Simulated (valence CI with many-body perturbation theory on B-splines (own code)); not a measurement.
## E1 transitions of Sg⁹¹⁺

Computed by relativistic CI+MBPT: five valence electrons over a frozen Dirac-Fock core [Ne], radial functions for each j: 9 s, 9 p, 8 d, 6 f, 3 g, 1 h, with the one-electron correlation potential Σ1, the two-electron term Σ2, the three-electron term Σ3, Breit, model QED; selected CI, second order for the rest (own B-spline code, finite nucleus).

The last digits are not significant, and no measured levels were compared; by estimate large intervals hold to a few tenths of a per cent, small ones and those within an open d or f shell to about a per cent. Among the levels kept, up to 630 cm⁻¹ of a level comes from second order outside the variational space, and about a tenth of that is noise between levels of different J, which matters for small intervals.

Lines 1 to 50 of 225 in falling wavelength, among levels below 3485.7 eV, chosen from the strongest by gf and those to the six lowest levels. Wavelengths and rates use the calculated energies. Electric multipoles are in the length gauge, E1 and E2 with the static RPA response of the core. Weak lines are less certain than strong ones. Lines between different terms over intervals too small for the method are left out, as are lines whose strength nearly cancels. The highest levels of a list are the least certain.

Levels are named by their leading jj configuration (3d3/2^4 stands for four electrons in 3d with j = 3/2), which in mixed levels can hold well under half, so a name can repeat and another be missing. Letters in brackets count levels of one name in rising energy.

| λ vac (nm) | Upper | Lower | A (s⁻¹) | log gf | Branch % |
| --- | --- | --- | --- | --- | --- |
| 5.729 | (3s 3p1/2^2 3p3/2 3d3/2) J=5/2 [a] | (3s^2 3p1/2 3p3/2 3d3/2) J=3/2 [c] | 3.54e+09 | -1.98 | 0.9 |
| 5.214 | (3s 3p1/2^2 3d3/2^2) J=5/2 | (3s^2 3p1/2 3d3/2^2) J=3/2 | 1.37e+10 | -1.47 | 4.7 |
| 4.822 | (3s 3p1/2^2 3p3/2 3d3/2) J=3/2 [b] | (3s^2 3p1/2 3p3/2 3d3/2) J=3/2 [c] | 7.67e+09 | -1.97 | 0.1 |
| 4.630 | (3s 3p1/2^2 3p3/2 3d3/2) J=7/2 | (3s^2 3p1/2 3p3/2 3d3/2) J=5/2 [b] | 2.26e+10 | -1.24 | 8.0 |
| 4.370 | (3s 3p1/2^2 3d3/2^2) J=1/2 | (3s^2 3p1/2 3d3/2^2) J=1/2 | 5.01e+10 | -1.54 | 21.0 |
| 4.333 | (3s 3p1/2^2 3p3/2 3d3/2) J=1/2 [b] | (3s^2 3p1/2 3p3/2 3d3/2) J=1/2 [c] | 2.02e+10 | -1.94 | 0.1 |
| 4.132 | (3s 3p1/2^2 3p3/2 3d5/2) J=9/2 | (3s^2 3p1/2 3p3/2 3d5/2) J=9/2 | 3.13e+10 | -1.10 | 29.0 |
| 4.126 | (3s 3p1/2^2 3p3/2 3d5/2) J=7/2 [a] | (3s^2 3p1/2 3p3/2 3d5/2) J=7/2 [b] | 1.97e+10 | -1.40 | 0.6 |
| 4.094 | (3s 3p1/2^2 3p3/2 3d3/2) J=5/2 [b] | (3s^2 3p1/2 3p3/2 3d3/2) J=3/2 [c] | 9.65e+09 | -1.84 | 0.0 |
| 4.090 | (3s 3p1/2^2 3p3/2^2) J=5/2 | (3s^2 3p1/2 3p3/2^2) J=5/2 | 2.56e+10 | -1.41 | 0.3 |
| 4.034 | (3s 3p1/2^2 3p3/2 3d5/2) J=7/2 [a] | (3s^2 3p1/2 3p3/2 3d5/2) J=5/2 [b] | 3.15e+10 | -1.21 | 0.9 |
| 4.033 | (3s^2 3p1/2 3p3/2 3d3/2) J=3/2 [a] | (3s^2 3p1/2 3p3/2^2) J=1/2 | 6.03e+08 | -3.23 | 0.0 |
| 4.000 | (3s 3p1/2^2 3d3/2^2) J=5/2 | (3s 3p1/2^2 3p3/2 3d3/2) J=5/2 [b] | 2.77e+10 | -1.40 | 9.5 |
| 3.949 | (3s 3p1/2^2 3p3/2 3d3/2) J=3/2 [a] | (3s^2 3p1/2 3p3/2 3d3/2) J=1/2 [b] | 1.52e+10 | -1.85 | 0.8 |
| 3.904 | (3s 3p1/2^2 3p3/2 3d3/2) J=1/2 [a] | (3s^2 3p1/2 3p3/2 3d3/2) J=3/2 [b] | 3.78e+10 | -1.76 | 9.2 |
| 3.898 | (3s 3p1/2^2 3p3/2 3d5/2) J=9/2 | (3s^2 3p1/2 3p3/2 3d5/2) J=7/2 [a] | 6.74e+10 | -0.81 | 62.6 |
| 3.887 | (3s 3p1/2^2 3p3/2^2) J=5/2 | (3s^2 3p1/2 3p3/2^2) J=3/2 | 4.82e+10 | -1.18 | 0.5 |
| 3.885 | (3s 3p1/2^2 3p3/2 3d5/2) J=7/2 [b] | (3s^2 3p1/2 3p3/2 3d5/2) J=7/2 [b] | 6.17e+09 | -1.95 | 0.0 |
| 3.878 | (3s 3p1/2^2 3p3/2 3d5/2) J=5/2 | (3s^2 3p1/2 3p3/2 3d5/2) J=5/2 [a] | 4.49e+10 | -1.22 | 0.5 |
| 3.871 | (3s^2 3p1/2 3p3/2 3d3/2) J=1/2 [a] | (3s^2 3p1/2 3p3/2^2) J=1/2 | 3.08e+10 | -1.86 | 0.4 |
| 3.853 | (3s 3p1/2^2 3p3/2 3d3/2) J=5/2 [a] | (3s^2 3p1/2 3p3/2 3d3/2) J=5/2 [a] | 4.42e+10 | -1.23 | 11.0 |
| 3.839 | (3s 3p1/2^2 3p3/2 3d3/2) J=7/2 | (3s^2 3p1/2 3p3/2 3d3/2) J=7/2 | 4.62e+10 | -1.09 | 16.4 |
| 3.825 | (3s 3p1/2^2 3p3/2 3d3/2) J=3/2 [a] | (3s^2 3p1/2 3p3/2 3d3/2) J=5/2 [a] | 3.60e+10 | -1.50 | 1.8 |
| 3.813 | (3s 3p1/2^2 3p3/2 3d5/2) J=5/2 | (3s^2 3p1/2 3p3/2 3d5/2) J=3/2 [a] | 6.37e+10 | -1.08 | 0.8 |
| 3.803 | (3s 3p1/2^2 3p3/2 3d5/2) J=7/2 [b] | (3s^2 3p1/2 3p3/2 3d5/2) J=5/2 [b] | 1.98e+10 | -1.46 | 0.1 |
| 3.791 | (3s 3p1/2^2 3p3/2 3d5/2) J=3/2 [b] | (3s^2 3p1/2 3p3/2 3d5/2) J=1/2 | 5.33e+10 | -1.34 | 0.4 |
| 3.785 | (3s 3p1/2^2 3p3/2 3d5/2) J=1/2 | (3s^2 3p1/2 3p3/2 3d5/2) J=3/2 [b] | 6.23e+10 | -1.57 | 2.3 |
| 3.782 | (3s 3p1/2^2 3p3/2 3d3/2) J=1/2 [a] | (3s^2 3p1/2 3p3/2 3d3/2) J=1/2 [a] | 6.25e+10 | -1.57 | 15.2 |
| 3.774 | (3s^2 3p1/2 3p3/2 3d3/2) J=1/2 [b] | (3s^2 3p1/2 3p3/2^2) J=1/2 | 7.51e+10 | -1.49 | 2.2 |
| 3.752 | (3s 3p1/2^2 3p3/2 3d5/2) J=3/2 [b] | (3s^2 3p1/2 3p3/2 3d5/2) J=3/2 [b] | 6.99e+10 | -1.23 | 0.5 |
| 3.750 | (3s^2 3p1/2 3p3/2 3d3/2) J=3/2 [b] | (3s^2 3p1/2 3p3/2^2) J=1/2 | 7.90e+09 | -2.18 | 0.1 |
| 3.730 | (3s^2 3p1/2 3d3/2 3d5/2) J=5/2 [a] | (3s^2 3p1/2 3p3/2 3d5/2) J=7/2 [b] | 1.58e+10 | -1.71 | 0.5 |
| 3.727 | (3s 3p1/2^2 3p3/2 3d3/2) J=5/2 [a] | (3s^2 3p1/2 3p3/2 3d3/2) J=3/2 [a] | 4.13e+10 | -1.29 | 10.3 |
| 3.722 | (3s^2 3p1/2 3p3/2 3d3/2) J=3/2 [a] | (3s^2 3p1/2 3p3/2^2) J=5/2 | 3.43e+10 | -1.54 | 0.5 |
| 3.709 | (3s^2 3p1/2 3d3/2 3d5/2) J=7/2 [a] | (3s^2 3p1/2 3p3/2 3d5/2) J=7/2 [b] | 2.12e+10 | -1.46 | 0.4 |
| 3.700 | (3s 3p1/2^2 3p3/2 3d3/2) J=3/2 [a] | (3s^2 3p1/2 3p3/2 3d3/2) J=3/2 [a] | 3.28e+10 | -1.57 | 1.7 |
| 3.691 | (3s 3p1/2^2 3p3/2 3d3/2) J=5/2 [b] | (3s^2 3p1/2 3p3/2 3d3/2) J=5/2 [b] | 3.99e+10 | -1.31 | 0.0 |
| 3.672 | (3s 3p1/2^2 3d3/2^2) J=3/2 | (3s^2 3p1/2 3d3/2^2) J=5/2 | 1.18e+11 | -1.02 | 58.7 |
| 3.669 | (3s 3p1/2^2 3p3/2 3d5/2) J=3/2 [a] | (3s^2 3p1/2 3p3/2 3d5/2) J=5/2 [a] | 8.20e+10 | -1.18 | 1.2 |
| 3.654 | (3s^2 3p1/2 3d3/2 3d5/2) J=5/2 [a] | (3s^2 3p1/2 3p3/2 3d5/2) J=5/2 [b] | 2.79e+10 | -1.48 | 0.8 |
| 3.646 | (3s 3p1/2^2 3p3/2 3d3/2) J=7/2 | (3s^2 3p1/2 3p3/2 3d3/2) J=5/2 [a] | 1.44e+10 | -1.64 | 5.1 |
| 3.645 | (3s 3p1/2^2 3p3/2 3d5/2) J=7/2 [a] | (3s^2 3p1/2 3p3/2 3d5/2) J=9/2 | 2.18e+10 | -1.46 | 0.6 |
| 3.634 | (3s^2 3p1/2 3d3/2 3d5/2) J=7/2 [a] | (3s^2 3p1/2 3p3/2 3d5/2) J=5/2 [b] | 1.52e+10 | -1.62 | 0.3 |
| 3.627 | (3s^2 3p1/2 3d3/2 3d5/2) J=1/2 | (3s^2 3p1/2 3p3/2 3d5/2) J=3/2 [b] | 3.84e+10 | -1.82 | 1.4 |
| 3.610 | (3s 3p1/2^2 3p3/2 3d5/2) J=3/2 [a] | (3s^2 3p1/2 3p3/2 3d5/2) J=3/2 [a] | 2.31e+10 | -1.74 | 0.4 |
| 3.604 | (3s^2 3p1/2 3p3/2 3d3/2) J=5/2 [a] | (3s^2 3p1/2 3p3/2^2) J=5/2 | 2.48e+10 | -1.54 | 29.9 |
| 3.577 | (3s^2 3p1/2 3d3/2^2) J=5/2 | (3s^2 3p1/2 3p3/2 3d3/2) J=7/2 | 8.58e+10 | -1.01 | 1.7 |
| 3.570 | (3s^2 3p1/2 3d3/2 3d5/2) J=5/2 [b] | (3s^2 3p1/2 3p3/2 3d5/2) J=7/2 [b] | 9.27e+10 | -0.97 | 1.0 |
| 3.554 | (3s^2 3p1/2 3p3/2 3d3/2) J=3/2 [a] | (3s^2 3p1/2 3p3/2^2) J=3/2 | 4.19e+10 | -1.50 | 0.6 |
| 3.540 | (3s 3p1/2^2 3p3/2 3d3/2) J=3/2 [b] | (3s^2 3p1/2 3p3/2 3d3/2) J=3/2 [b] | 5.31e+10 | -1.40 | 0.5 |

The run behind this took 2.8 min on one thread of Arm Neoverse V1. The host was shared, so the time is rough.
